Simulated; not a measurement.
## Ligand exchange through a proton shuttle

Start structure (Al2NH8O5, doublet), relaxed at PBE0-D4/def2-TZVP:

```tsv
atom	x (Å)	y (Å)	z (Å)
Al1	-1.0751	0.6997	0.8414
O2	-1.2761	0.0516	-0.7388
Al3	-0.0730	0.7828	-1.6922
O4	-0.2655	1.9358	-2.9247
O5	1.4398	-0.0520	-1.8011
O6	-2.3107	1.0532	1.9752
H7	0.6052	-1.1455	1.3628
N8	-0.1621	-0.7023	1.9066
H9	1.9238	-2.5709	-0.0545
O10	1.9040	-1.6724	0.2805
H11	-1.0590	2.4609	-3.0081
H12	2.1126	0.2920	-2.3891
H13	-2.9786	1.7193	1.8262
H14	0.2214	-0.3389	2.7732
H15	-0.8385	-1.4188	2.1597
H16	1.8315	-1.0944	-0.5171
```

The step: Al₂H₃O₄ ([OH][Al][O][Al]([OH])[OH]) + H₂O + NH₃ → AlH₃O₃ ([OH][Al]([OH])[OH]) + AlNH₃O ([NH2][Al][OH]) + H₂O; bonds formed: O2–H9, H7–O10; dative contacts that become bonds: Al1–N8; bonds broken: H7–N8, H9–O10. Program: an electronic-structure code. Basis: def2-TZVPP and def2-QZVPP. Cores are frozen in the correlated methods; orbitals are unrestricted. Extrapolation: Hartree–Fock as exp(−7.88 √X), correlation as X^−2.97. Energies below are by CCSD(T) at an estimated basis limit (MP2 extrapolated from triple and quadruple zeta, plus CCSD(T) − MP2 in triple zeta).

**Question.** What are the electronic barrier and the energy of the step, from the start structure to the end structure? (An estimate is asked for; the value comes from the calculation.)

**Answer.** Computed: Barrier 0.871 eV; step energy 0.568 eV (uphill); reverse barrier, their difference, 0.303 eV. Barrier and step energy count from the start structure, the reverse barrier from the end structure.

The saddle point: One imaginary mode of 735i cm⁻¹.
```tsv
pair	start (Å)	saddle (Å)	end (Å)
Al1–N8	1.98	1.87	1.81
O2–H9	4.19	1.28	1.02
H7–O10	1.77	1.08	0.98
H7–N8	1.04	1.52	2.03
H9–O10	0.96	1.16	1.62
```

Zero-point energy (harmonic, PBE0-D4): ZPE is 3.020 eV at the start and 2.865 eV at the saddle, so the barrier goes from 0.871 to 0.716 eV.

The T1 diagnostic stays at or below 0.015. ⟨S²⟩ of the unrestricted Hartree–Fock references: 0.75 (a pure state has 0.75).

Labels in which every atom is bracketed show which atoms are joined, not bond orders.

For scale, one of the runs: CCSD(T)/def2-TZVPP, 382 basis functions, launched by `dft run in.yaml --threads 4 --pin off --events-out ev --progress --plain --max-ram 46080MiB --backend cuda --devices 0, --max-vram 37GiB`. Hardware: 4 CPU threads of an AMD EPYC 7R13 and a share of one NVIDIA H100, shared host. Wall time 69 s; peak host memory 1.7 GiB.
